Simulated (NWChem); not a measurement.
System: CH4N2O2Si; SMILES N[Si@@]1(O)N=CO1

The following NWChem deck was run.

```
start job
memory heap 200 mb stack 900 mb global 1100 mb
geometry units angstroms noautosym nocenter noautoz
  N     -1.267067     1.395657     0.212789
  Si     0.030464     0.328996     0.136929
  O      1.391383     1.242222     0.054797
  N     -0.108832    -1.151091     1.101868
  C     -0.053644    -1.737818    -0.038741
  O      0.086073    -0.924557    -1.115514
  H     -1.220868     2.346958    -0.127778
  H     -2.175097     1.126804     0.566899
  H      2.177402     0.807914    -0.290085
  H     -0.109028    -2.820281    -0.238947
end
basis spherical
  * library def2-svp
end
dft
  xc b3lyp
  iterations 150
  mulliken
end
task dft energy
esp
  recalculate
  probe 0.07
  range 0.3
  factor 1.0
  spacing 0.02
end
task esp
```

Output (shortened):

```
             Northwest Computational Chemistry Package (NWChem) 7.3.0
             --------------------------------------------------------

                             Geometry "geometry" -> ""
                             -------------------------

 Output coordinates in angstroms (scale by  1.889725989 to convert to a.u.)

  No.       Tag          Charge          X              Y              Z
 ---- ---------------- ---------- -------------- -------------- --------------
    1 N                    7.0000    -1.26706700     1.39565700     0.21278900
    2 Si                  14.0000     0.03046400     0.32899600     0.13692900
    3 O                    8.0000     1.39138300     1.24222200     0.05479700
    4 N                    7.0000    -0.10883200    -1.15109100     1.10186800
    5 C                    6.0000    -0.05364400    -1.73781800    -0.03874100
    6 O                    8.0000     0.08607300    -0.92455700    -1.11551400
    7 H                    1.0000    -1.22086800     2.34695800    -0.12777800
    8 H                    1.0000    -2.17509700     1.12680400     0.56689900
    9 H                    1.0000     2.17740200     0.80791400    -0.29008500
   10 H                    1.0000    -0.10902800    -2.82028100    -0.23894700

 Effective nuclear repulsion energy (a.u.)     312.7561219526

                                 NWChem DFT Module
                                 -----------------

 Summary of "ao basis" -> "ao basis" (spherical)
 ------------------------------------------------------------------------------
       Tag                 Description            Shells   Functions and Types
 ---------------- ------------------------------  ------  ---------------------
 N                          def2-svp                 6       14   3s2p1d
 Si                         def2-svp                 8       18   4s3p1d
 O                          def2-svp                 6       14   3s2p1d
 C                          def2-svp                 6       14   3s2p1d
 H                          def2-svp                 3        5   2s1p

            General Information
            -------------------
          SCF calculation type: DFT
          Wavefunction type:  closed shell.
          No. of atoms     :    10
          No. of electrons :    54
           Alpha electrons :    27
            Beta electrons :    27
          Charge           :     0
          Spin multiplicity:     1
          Use of symmetry is: off; symmetry adaption is: off
          Maximum number of iterations: 150
          AO basis - number of functions:   108
                     number of shells:    50
          Convergence on energy requested:  1.00D-06
          Convergence on density requested:  1.00D-05
          Convergence on gradient requested:  5.00D-04

              XC Information
              --------------
                         B3LYP Method XC Potential
                     Hartree-Fock (Exact) Exchange  0.200
                        Slater Exchange Functional  0.800 local
                    Becke 1988 Exchange Functional  0.720 non-local
              Lee-Yang-Parr Correlation Functional  0.810
                  VWN I RPA Correlation Functional  0.190 local

             Grid Information
             ----------------
          Grid used for XC integration:  medium
          Radial quadrature: Mura-Knowles
          Angular quadrature: Lebedev.
          Tag              B.-S. Rad. Rad. Pts. Rad. Cut. Ang. Pts.
          ---              ---------- --------- --------- ---------
          N                   0.65       49          11.0       434
          Si                  1.10       88          10.0       590
          O                   0.60       49          11.0       434
          C                   0.70       49          11.0       434
          H                   0.35       45          13.0       434
          Grid pruning is: on
          Number of quadrature shells:   513
          Spatial weights used:  Erf1

      Superposition of Atomic Density Guess
      -------------------------------------

 Sum of atomic energies:        -586.23114182

      Non-variational initial energy
      ------------------------------

 Total energy =    -589.135767
 1-e energy   =   -1428.342235
 2-e energy   =     526.450346
 HOMO         =      -0.362582
 LUMO         =       0.016440

     ---------------------------------------------
      Total Density - Mulliken Population Analysis
     ---------------------------------------------

    Atom       Charge   Shell Charges
 -----------   ------   -------------------------------------------------------
    1 N    7     7.71   1.99  1.01  0.43  2.60  1.67  0.00
    2 Si  14    12.60   2.00  1.99  0.81  0.10  5.93  0.87  0.46  0.43
    3 O    8     8.73   1.99  1.10  0.63  3.08  1.93  0.00
    4 N    7     7.87   1.99  1.11  0.63  2.51  1.61  0.02
    5 C    6     5.29   1.99  0.92  0.22  1.55  0.52  0.09
    6 O    8     8.75   1.99  1.12  0.71  3.00  1.92  0.01
    7 H    1     0.74   0.58  0.12  0.04
    8 H    1     0.74   0.58  0.11  0.04
    9 H    1     0.65   0.52  0.07  0.06
   10 H    1     0.92   0.67  0.23  0.02

   convergence    iter        energy       DeltaE   RMS-Dens  Diis-err
 ---------------- ----- ----------------- --------- --------- ---------
 d= 0,ls=0.0,diis     1   -589.6009045990 -9.02D+02  1.61D-02  1.27D+00
 d= 0,ls=0.0,diis     2   -589.4727994535  1.28D-01  9.64D-03  2.63D+00
 d= 0,ls=0.0,diis     3   -589.7372397617 -2.64D-01  2.87D-03  9.01D-02
 d= 0,ls=0.0,diis     4   -589.7398401794 -2.60D-03  1.46D-03  7.35D-02
 d= 0,ls=0.0,diis     5   -589.7472139453 -7.37D-03  2.51D-04  1.04D-03
  Resetting Diis
 d= 0,ls=0.0,diis     6   -589.7473143688 -1.00D-04  6.26D-05  8.95D-05
 d= 0,ls=0.0,diis     7   -589.7473237959 -9.43D-06  3.48D-05  7.88D-06
 d= 0,ls=0.0,diis     8   -589.7473227831  1.01D-06  2.08D-05  1.77D-05
 d= 0,ls=0.0,diis     9   -589.7473246233 -1.84D-06  2.55D-06  1.25D-07
 d= 0,ls=0.0,diis    10   -589.7473246339 -1.06D-08  1.02D-06  2.35D-08

         Total DFT energy =     -589.747324633940
      One electron energy =    -1432.839957208212
           Coulomb energy =      589.344328811535
    Exchange-Corr. energy =      -59.007818189818
 Nuclear repulsion energy =      312.756121952555

 Numeric. integr. density =       54.000002804098

                       DFT Final Molecular Orbital Analysis
                       ------------------------------------

 Vector   25  Occ=2.000000D+00  E=-2.914057D-01
              MO Center= -9.5D-01,  9.0D-01,  2.3D-01, r^2= 2.3D+00
   Bfn.  Coefficient  Atom+Function         Bfn.  Coefficient  Atom+Function
  ----- ------------  ---------------      ----- ------------  ---------------
     6      0.466716   1 N  pz                9     -0.388531   1 N  pz
     5      0.167642   1 N  py               50     -0.154434   4 N  px
     4      0.141984   1 N  px                8     -0.126019   1 N  py
    53      0.122103   4 N  px               78     -0.122405   6 O  px
     7     -0.113006   1 N  px               64      0.104027   5 C  px

 Vector   26  Occ=2.000000D+00  E=-2.675674D-01
              MO Center= -1.3D-01, -7.3D-01,  3.3D-02, r^2= 2.7D+00
   Bfn.  Coefficient  Atom+Function         Bfn.  Coefficient  Atom+Function
  ----- ------------  ---------------      ----- ------------  ---------------
    78      0.421098   6 O  px               50      0.374117   4 N  px
    81      0.343511   6 O  px               53     -0.295818   4 N  px
     6      0.198123   1 N  pz                9     -0.164251   1 N  pz
    64     -0.160851   5 C  px               38      0.104377   3 O  pz
    67     -0.093079   5 C  px               41      0.081886   3 O  pz

 Vector   27  Occ=2.000000D+00  E=-2.626275D-01
              MO Center= -8.9D-02, -1.1D+00,  6.7D-01, r^2= 2.1D+00
   Bfn.  Coefficient  Atom+Function         Bfn.  Coefficient  Atom+Function
  ----- ------------  ---------------      ----- ------------  ---------------
    52      0.398344   4 N  pz               80     -0.319370   6 O  pz
    55     -0.283371   4 N  pz               51     -0.273403   4 N  py
    83     -0.250903   6 O  pz               48     -0.168624   4 N  s
    54      0.168098   4 N  py               49     -0.165974   4 N  s
    17      0.149883   2 Si s                24      0.112799   2 Si pz

 Vector   28  Occ=0.000000D+00  E=-5.822703D-03
              MO Center= -1.1D-02, -1.2D+00,  2.0D-01, r^2= 2.6D+00
   Bfn.  Coefficient  Atom+Function         Bfn.  Coefficient  Atom+Function
  ----- ------------  ---------------      ----- ------------  ---------------
    67      0.592773   5 C  px               64      0.517775   5 C  px
    25     -0.457455   2 Si px               53     -0.363132   4 N  px
     3     -0.305217   1 N  s                50      0.302885   4 N  px
    35      0.254240   3 O  s                81     -0.180671   6 O  px
    78     -0.176764   6 O  px               90      0.127890   7 H  s

 Vector   29  Occ=0.000000D+00  E= 2.696641D-02
              MO Center=  2.1D-01,  9.3D-01, -1.2D-02, r^2= 6.6D+00
   Bfn.  Coefficient  Atom+Function         Bfn.  Coefficient  Atom+Function
  ----- ------------  ---------------      ----- ------------  ---------------
     3      0.989320   1 N  s                18     -0.721559   2 Si s
   100     -0.693217   9 H  s                35      0.632384   3 O  s
    95     -0.544244   8 H  s                90     -0.506398   7 H  s
    63     -0.347264   5 C  s                49      0.266259   4 N  s
   105      0.259621  10 H  s                 2      0.204479   1 N  s

 Vector   30  Occ=0.000000D+00  E= 6.678368D-02
              MO Center=  1.5D-01,  1.1D+00, -6.1D-02, r^2= 7.7D+00
   Bfn.  Coefficient  Atom+Function         Bfn.  Coefficient  Atom+Function
  ----- ------------  ---------------      ----- ------------  ---------------
   100      0.938748   9 H  s                 3      0.931431   1 N  s
    90     -0.798263   7 H  s                95     -0.668834   8 H  s
    35     -0.532134   3 O  s                39     -0.239036   3 O  px
     7     -0.208546   1 N  px                8      0.192693   1 N  py
    67      0.185037   5 C  px               53     -0.164622   4 N  px

     ---------------------------------------------
      Total Density - Mulliken Population Analysis
     ---------------------------------------------

    Atom       Charge   Shell Charges
 -----------   ------   -------------------------------------------------------
    1 N    7     7.33   1.99  0.97  0.40  2.51  1.46  0.01
    2 Si  14    13.26   2.00  1.98  0.94  0.06  5.93  1.19  0.58  0.59
    3 O    8     8.36   1.99  1.07  0.63  2.91  1.76  0.01
    4 N    7     7.36   1.99  1.04  0.64  2.34  1.32  0.03
    5 C    6     5.75   1.99  0.94  0.17  2.00  0.55  0.10
    6 O    8     8.43   1.99  1.09  0.73  2.86  1.74  0.01
    7 H    1     0.86   0.70  0.11  0.05
    8 H    1     0.86   0.71  0.11  0.05
    9 H    1     0.80   0.67  0.06  0.07
   10 H    1     0.98   0.75  0.21  0.02

     -------------------------------------------
      Total Density - Lowdin Population Analysis
     -------------------------------------------

    Atom       Charge   Shell Charges
 -----------   ------   -------------------------------------------------------
    1 N    7     7.19   1.97  0.69  0.42  2.29  1.80  0.02
    2 Si  14    13.39   2.00  1.92  0.57  0.24  5.81  1.18  0.80  0.87
    3 O    8     8.19   1.97  0.87  0.59  2.73  2.01  0.01
    4 N    7     7.31   1.97  0.83  0.55  2.20  1.71  0.05
    5 C    6     5.91   1.96  0.60  0.30  1.78  1.04  0.23
    6 O    8     8.27   1.97  0.94  0.63  2.72  1.98  0.02
    7 H    1     0.92   0.59  0.21  0.13
    8 H    1     0.92   0.59  0.21  0.13
    9 H    1     0.90   0.55  0.17  0.18
   10 H    1     0.99   0.64  0.28  0.07

     Multipole analysis of the density
     ---------------------------------

     L   x y z        total         alpha         beta         nuclear
     -   - - -        -----         -----         ----         -------
     0   0 0 0     -0.000000    -27.000000    -27.000000     54.000000

     1   1 0 0     -0.136531     -0.980433     -0.980433      1.824334
     1   0 1 0      0.467755      0.334304      0.334304     -0.200853
     1   0 0 1     -0.450382     -2.409253     -2.409253      4.368124

     2   2 0 0    -24.334818    -79.790431    -79.790431    135.246044
     2   1 1 0     -2.475298      0.299917      0.299917     -3.075131
     2   1 0 1     -1.233701      7.412156      7.412156    -16.058012
     2   0 2 0    -27.743567   -151.560358   -151.560358    275.377148
     2   0 1 1      0.726098     -6.437839     -6.437839     13.601777
     2   0 0 2    -35.126513    -52.461813    -52.461813     69.797112

                     NWChem Electrostatic Potential Fit Module
                     -----------------------------------------

 Atom parameters

 Number of atoms is                                   10
 Number of basis functions is                        108

 Grid parameters

 Maximum number of grid points is                  40788
 Number of grid points is                          40787
 Grid range                                     0.300000 nm
 Grid spacing                                   0.020000 nm
 Probe radius                                   0.070000 nm
 Atom radius factor                             1.000000

 Atomic radii

    1    0.100000
    6    0.147000
    7    0.140000
    8    0.136000
   14    0.187000
 FASTESP  F
  using M.O. file = ./job.movecs

    Atom              Coordinates                           Charge

                                                  ESP

    1 N    -0.126707    0.139566    0.021279   -1.012489
    2 Si    0.003046    0.032900    0.013693    1.423874
    3 O     0.139138    0.124222    0.005480   -0.727097
    4 N    -0.010883   -0.115109    0.110187   -0.818278
    5 C    -0.005364   -0.173782   -0.003874    0.577427
    6 O     0.008607   -0.092456   -0.111551   -0.648328
    7 H    -0.122087    0.234696   -0.012778    0.379331
    8 H    -0.217510    0.112680    0.056690    0.379930
    9 H     0.217740    0.080791   -0.029009    0.409973
   10 H    -0.010903   -0.282028   -0.023895    0.035659
                                            ------------
                                               -0.000000

 Dipole moment                                  0.636071

 Quadrupole moment Qxx                         14.086777
                   Qyy                          2.417777
                   Qzz                        -16.504554

 RMS deviation kJ/mol                           0.050652

 RRMS %                                        18.571369
```

Level: B3LYP/def2-SVP. Structure relaxed at the PBE0/def2-SVP level.
